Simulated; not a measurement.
Values are calculated unless marked as measured or tabulated.
The tin ion Sn3+, 47 electrons, occupied as [Kr] 4d10 5s1 (the NIST ground configuration). Level of theory: Dirac Kohn-Sham, PBE, spin-unpolarised, spherical densities, finite nucleus; Fermi nuclear charge, rms radius 4.6519 fm (a radial shooting solver on a logarithmic mesh with Libxc functionals).

Unscreened Slater integrals over Kohn-Sham orbitals (eV). Large and small components are both included.

F0(5s1/2,5s1/2): 11.539
F0(5s1/2,4d5/2): 13.974
G2(5s1/2,4d5/2): 2.0535
F0(5s1/2,4d3/2): 14.001
G2(5s1/2,4d3/2): 1.9892
F0(5s1/2,4p3/2): 14.351
G1(5s1/2,4p3/2): 1.0367
F0(4d5/2,4d5/2): 22.668
F2(4d5/2,4d5/2): 11.391
F4(4d5/2,4d5/2): 7.5006
F0(4d5/2,4d3/2): 22.804
F2(4d5/2,4d3/2): 11.457
G2(4d5/2,4d3/2): 11.449
G4(4d5/2,4d3/2): 7.5402
F0(4d5/2,4p3/2): 24.702
F2(4d5/2,4p3/2): 12.413
G1(4d5/2,4p3/2): 15.759
G3(4d5/2,4p3/2): 9.6978
F0(4d3/2,4d3/2): 22.943
F2(4d3/2,4d3/2): 11.527
F0(4d3/2,4p3/2): 24.878
F2(4d3/2,4p3/2): 12.534
G1(4d3/2,4p3/2): 15.934
G3(4d3/2,4p3/2): 9.8120
F0(4p3/2,4p3/2): 27.370
F2(4p3/2,4p3/2): 14.352

Time and hardware: the calculation behind this needed 0.1 s on one thread (processor not recorded).
